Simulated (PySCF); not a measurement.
F₄Se. Atoms are numbered in the order given.

```xyz
5

Se     0.0000     0.0000    -0.3265
F      0.0000     1.7822    -0.1627
F      1.3241     0.0000     0.7794
F      0.0000    -1.7822    -0.1627
F     -1.3241     0.0000     0.7794
```

Geometry: TPSSh-D3(BJ)/def2-SVP. The isomer is the one that the SMILES or the coordinates give; other isomers of the formula were not compared.

All values below come from PBE/def2-TZVP (PySCF).

ESP charges are fitted to the potential on shells at 1.4 to 2.0 van der Waals radii. Atomic charges (e):

| atom | meta-Löwdin | ESP fit | Mulliken | IAO |
|---|---|---|---|---|
| Se1 | 1.74 | 0.81 | 0.99 | 1.85 |
| F2 | -0.48 | -0.28 | -0.30 | -0.51 |
| F3 | -0.39 | -0.13 | -0.20 | -0.42 |
| F4 | -0.48 | -0.28 | -0.30 | -0.51 |
| F5 | -0.39 | -0.13 | -0.20 | -0.42 |

Q: Give the Mayer and Wiberg (Löwdin basis) orders of the bonds. (The exact figures need the calculation; the answer reports its results.)

A: 
| bond | Mayer | Wiberg |
|---|---|---|
| Se1–F2 | 0.94 | 1.44 |
| Se1–F3 | 1.05 | 1.53 |
| Se1–F4 | 0.94 | 1.44 |
| Se1–F5 | 1.05 | 1.53 |
